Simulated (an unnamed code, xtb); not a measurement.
One start relaxed at several levels (xtb for GFN2-xTB, else the unnamed code in def2-TZVP; the unnamed code runs restricted): Cl2H2O2Si2 (intended: SMILES Cl[Si]1(Cl)O[SiH2]O1), H7 moved onto Si2.

```xyz
8

Cl     1.7512     1.0217    -1.6096
Si     0.0904     0.3635    -0.5160
Cl    -1.6339     1.5132    -0.8192
O     -0.2020    -1.3132    -0.7255
Si     0.1568    -1.5222     0.9411
O      0.4492     0.1576     1.1483
H      0.4145     1.7403    -0.1156
H     -1.0263    -1.9609     1.6966
```
Charge 0, spin multiplicity 1.

Bonds are judged by distance (1.2 times the sum of covalent radii, 1.32 for bridging hydrogen, 1.5 where pieces are held stiffly; atoms across a flat four-ring of two O, N, S or halogen bridges, and doubly bridged s-block atoms, are not joined).

| level | first stationary point | lowering from it (kcal/mol) | final structure | point group | Cl–Si bonds (Å) | O–Si bonds (Å) | Si–H bonds (Å) | lowest mode (cm⁻¹) | rough cost (core-s, shared machine) |
|---|---|---|---|---|---|---|---|---|---|
| GFN2-xTB | minimum | 0.0 | O=[SiH]O[SiH](Cl)Cl | Cs | 1.997 | 1.502 to 1.620 | 1.439 to 1.449 | 25 | - |
| PBE | minimum | 0.0 | O=[SiH]O[SiH](Cl)Cl | Cs | 2.044 | 1.528 to 1.655 | 1.477 to 1.483 | 22 | 400 |
| B3LYP (VWN5) | minimum | 0.0 | O=[SiH]O[SiH](Cl)Cl | Cs | 2.041 | 1.513 to 1.638 | 1.463 to 1.467 | 22 | 900 |

GFN2-xTB: The intended structure (SMILES Cl[Si]1(Cl)O[SiH2]O1) lies 9.06 kcal/mol higher at this level.
PBE: Another start of this set ends 33.2 kcal/mol lower at this level (the intended structure, SMILES Cl[Si]1(Cl)O[SiH2]O1; C2v).
B3LYP (VWN5): Another start of this set ends 32.4 kcal/mol lower at this level (the intended structure, SMILES Cl[Si]1(Cl)O[SiH2]O1; C2v).
